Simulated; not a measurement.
# Match the barriers

Saddle point of CH$_{5}$AlClN, singlet (CH₅AlClN ([CH3][Al]([NH2])[Cl]) → AlNHCl ([NH][Al][Cl]) + CH₄; bonds formed: C2–H4; bonds broken: Al1–C2, N3–H4), PBE0-D4/def2-TZVP structure:

```tsv
atom	x (Å)	y (Å)	z (Å)
Al1	-0.8523	-0.0936	-0.7333
C2	0.7217	0.6385	0.5464
N3	-0.5284	-1.6608	-0.2334
H4	0.3806	-0.5865	0.4164
Cl5	-1.7414	1.5089	-1.7330
H6	0.0879	1.3294	1.1095
H7	1.2337	1.1717	-0.2602
H8	1.5061	0.3130	1.2345
H9	-0.8078	-2.6208	-0.3470
```

Basis: def2-TZVPP, with def2-QZVPP for the basis limit; cores frozen in the correlated methods. Extrapolation: Hartree–Fock as exp(−7.88 √X), correlation as X^−2.97. Four methods, as single points on the PBE0-D4 structures, gave these electronic barriers from the start structure: 3.105, 3.277, 3.378, 4.150 eV.

The methods were, in alphabetical order, BLYP-D4, CCSD(T), HF, PBE0-D4. Which gave which? (Judge from chemistry; the calculation decides.)

By the calculation: BLYP-D4 3.105; PBE0-D4 3.277; CCSD(T) 3.378; HF 4.150 eV. For comparison, CCSD(T) at an estimated basis limit (MP2 extrapolated from triple and quadruple zeta, plus CCSD(T) − MP2 in triple zeta) gives 3.361 eV.

The T1 diagnostic stays at or below 0.020.

Labels in which every atom is bracketed show which atoms are joined, not bond orders.

For scale, one of the runs: CCSD(T)/def2-TZVPP, 216 basis functions, launched by `dft run in.yaml --threads 4 --pin off --events-out ev --progress --plain --max-ram 9574MiB`. Hardware: 4 CPU threads of an Arm Neoverse V2, shared host. Wall time 45 s; peak host memory 3 GiB.
